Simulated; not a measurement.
## Ligand exchange: SnH2(SiH3)2 + C2H9NSi → SnH(SiH3)3 + C2H7N

Gas-phase species: SnH2(SiH3)2, singlet; C2H9NSi `CCN[SiH3]`, singlet; SnH(SiH3)3, singlet; C2H7N (ethanamine) `CCN`, singlet. The partners trade H for SiH3: Sn–H and N–SiH3 bonds give way to Sn–SiH3 and N–H.

Shapes, held fixed at every level: PBE0-D4/def2-TZVP. Flexible molecules stand in one conformer, not always the lowest. Programs: an electronic-structure code. The zero-point and thermal change to 298 K, harmonic and unscaled (PBE0-D4/def2-TZVP), is +10.4 kJ/mol.

| level | kind | ΔH(298 K) (kJ/mol) | less CCSD(T)/def2-TZVPP |
| --- | --- | --- | --- |
| HF/def2-SVP | Hartree–Fock | +30.7 | +9.1 |
| BHLYP-D4/def2-TZVPP | global hybrid | +24.9 | +3.3 |
| r2SCAN0-D4/def2-TZVPP | global hybrid | +18.2 | -3.4 |
| wB97M-V/def2-TZVPP | range-separated hybrid | +23.9 | +2.3 |
| CCSD(T)/def2-SVP | coupled cluster or CI | +18.0 | -3.6 |
| CCSD/def2-TZVPP | coupled cluster or CI | +23.9 | +2.3 |
| CCSD(T)/def2-TZVPP | coupled cluster or CI | +21.6 | 0.0 |

The highest level, CCSD(T)/def2-TZVPP, gives ΔH(298 K) = +21.6 kJ/mol; the levels span +18.0 to +30.7. The column of differences is taken from that level and isn't an error. No measured value is set beside it here. For atoms past krypton def2 sets carry core potentials with scalar relativity. Outer-core shells of Sn are correlated, in sets that cover them unevenly.

Run times: 24 timed runs behind this (inputs of 10 to 14 atoms) took 1.1 s to 16 min of wall time each (median 11 s), on 2 to 4 threads of AMD EPYC or Arm Neoverse V2 (where recorded). Some hosts were shared with other jobs. The program was a development build.
